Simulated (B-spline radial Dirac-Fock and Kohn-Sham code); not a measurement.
Model: ΔSCF Dirac-Fock with Breit, self-energy and vacuum polarisation, finite nucleus, configuration average. Program: a radial finite-basis atomic code. Correlation and solid-state effects are left out.

Q: An atom or ion in its tabulated ground configuration has these computed binding energies (the last is its least bound level). Which is it?

```
level  binding energy (eV)
   2s               5047.6
2p1/2               4746.8
2p3/2               4537.5
   3s               1555.4
3p1/2               1434.0
3p3/2               1392.2
   3d               1187.9
```

A: In²³⁺: Z = 49 with 26 electrons, [Ar] 3d8.

Q: An atom or ion in its tabulated ground configuration has these computed binding energies (the last is its least bound level). Which is it?

| level | binding energy (eV) |
| --- | --- |
| 3s | 3190.4 |
| 3p1/2 | 2964.2 |
| 3d3/2 | 2360.9 |
| 3d5/2 | 2313.3 |
| 4s | 1209.9 |
| 4p1/2 | 1114.2 |
| 4d5/2 | 882.1 |

A: Yb²⁴⁺: Z = 70 with 46 electrons, [Kr] 4d10.

Q: Identify the element and charge state from the binding energies below (tabulated ground configuration; the least bound level is included).

```tsv
level	binding energy (eV)
L3	18512.9
M2	5752.5
M3	4712.0
M5	3897.6
N7	452.8
O1	376.0
O6,7	4.81
```

A: Am: Z = 95 with 95 electrons, [Rn] 5f7 7s2.
